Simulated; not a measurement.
Values are calculated unless marked as measured or tabulated.
Task: Coulomb parameter of the 4f shell of the holmium ion Ho3+ in the model configuration [Xe] 4f8 6p2, as a second difference U = [E(n + 1) + E(n - 1) - 2 E(n)] / (1)^2 with all orbitals relaxed. "Bare": the charge of the atom changes with n. "Screened": the 6p shell takes up the change at fixed total charge, which measures U(4f,4f) + U(6p,6p) - 2 U(4f,6p). Level of theory: Dirac Kohn-Sham, PBE, spin-unpolarised, spherical densities, finite nucleus; open shells are shared between the two j in proportion to 2j + 1; Fermi nuclear charge, rms radius 5.2022 fm (a radial shooting solver on a logarithmic mesh with Libxc functionals). Estimate both.

Result: U(bare) = 21.915 eV, U(screened by 6p) = 11.187 eV.

Time and hardware: 5 timed runs behind this took 0.15 to 0.16 s of wall time each (median 0.15 s), on one thread (processor not recorded).
